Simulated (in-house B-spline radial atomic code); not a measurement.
**Ac⁷⁺: [Ar] (3d3/2)4 (3d5/2)5 4s2 4p6 4d10 4f14 5s1 5p6 5d10 6s2 6p4 (with a hole in an inner shell)**

Computed with an all-electron radial atomic-structure program (B-spline basis): Dirac-Hartree-Fock, average of the jj configuration, Fermi nucleus of rms radius 5.66974 fm.

Effective charges: Z_r = [3n² - l(l+1)]/(2<r>) from the radius, Z_e = n√(-2ε) from the energy, and Slater's rules. Values are occupation-weighted means over j. An effective charge above Z reflects the relativistic contraction of the inner shells.

| shell | electrons | ε (eV) | <r> (bohr) | Z_r | Z_e | Slater |
| --- | --- | --- | --- | --- | --- | --- |
| 1s | 2 | -107730 | 0.01433 | 104.66 | 88.98 | 88.70 |
| 2s | 2 | -20218 | 0.05941 | 101.00 | 77.10 | 84.85 |
| 2p | 6 | -17283 | 0.05488 | 91.10 | 71.28 | 84.85 |
| 3s | 2 | -5240 | 0.154 | 87.67 | 58.87 | 77.75 |
| 3p | 6 | -4391.8 | 0.1567 | 79.79 | 53.90 | 77.75 |
| 3d | 9 | -3516.5 | 0.1438 | 73.03 | 48.23 | 68.20 |
| 4s | 2 | -1433.9 | 0.3351 | 71.62 | 41.06 | 62.10 |
| 4p | 6 | -1147 | 0.356 | 64.61 | 36.73 | 62.10 |
| 4d | 10 | -808.94 | 0.3704 | 56.69 | 30.84 | 50.85 |
| 4f | 14 | -459.65 | 0.3685 | 48.85 | 23.25 | 39.45 |
| 5s | 1 | -398.93 | 0.7078 | 52.98 | 27.07 | 32.70 |
| 5p | 6 | -301.81 | 0.782 | 46.68 | 23.55 | 32.70 |
| 5d | 10 | -187.93 | 0.9098 | 37.92 | 18.58 | 19.85 |
| 6s | 2 | -128.47 | 1.466 | 36.84 | 18.44 | 13.80 |
| 6p | 4 | -101.12 | 1.671 | 31.71 | 16.36 | 13.80 |

The least bound orbital is 6p3/2 at -97.61 eV, and it is also the most diffuse (<r> = 1.718 bohr). The part-filled 3d shell lies below the filled 6s shell in orbital energy.

For the 1s electron the small component carries 11.8 % of the norm, the zero-frequency Breit interaction raises the level by 455.4 eV, self-energy by 306.4 eV, and vacuum polarisation lowers it by 72.86 eV.

The calculation behind this took 1.6 s of wall time on one thread (processor not recorded).
